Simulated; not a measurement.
One group Y is varied and pulled off as a radical: Y-Bi(OH)2. All species are isolated molecules in the gas phase. Each species was relaxed from one start; no search for lower structures was made at this level. In the def2 sets, heavy atoms carry core potentials. Strings in code marks are SMILES.

Computed with B3LYP-D3(BJ)/def2-TZVP // PBE0-D3(BJ)/def2-SVP. All candidates: neutral, multiplicity 1. B3LYP has the VWN-RPA correlation part, as in Gaussian.

| Item | Value |
|---|---|
| HOMO–LUMO gap | 6.46 eV |
| LUMO | -1.00 eV |
| HOMO | -7.47 eV |

Task: Which member has these values?
A. `C[CH](C)[Bi]([OH])[OH]`
B. `[OH][Bi]([OH])[CH]1CCCC1`
C. `[CH3][Bi]([OH])[OH]` (O–Bi–O–H torsion 65°, O–Bi–O–H torsion -65°)
D. `C=C[CH2][Bi]([OH])[OH]`

Result: C, `[CH3][Bi]([OH])[OH]` (O–Bi–O–H torsion 65°, O–Bi–O–H torsion -65°). The others give `C[CH](C)[Bi]([OH])[OH]`: 5.64 eV, -1.12 eV, -6.76 eV; `C=C[CH2][Bi]([OH])[OH]`: 5.31 eV, -1.23 eV, -6.53 eV; `[OH][Bi]([OH])[CH]1CCCC1`: 5.82 eV, -1.09 eV, -6.91 eV
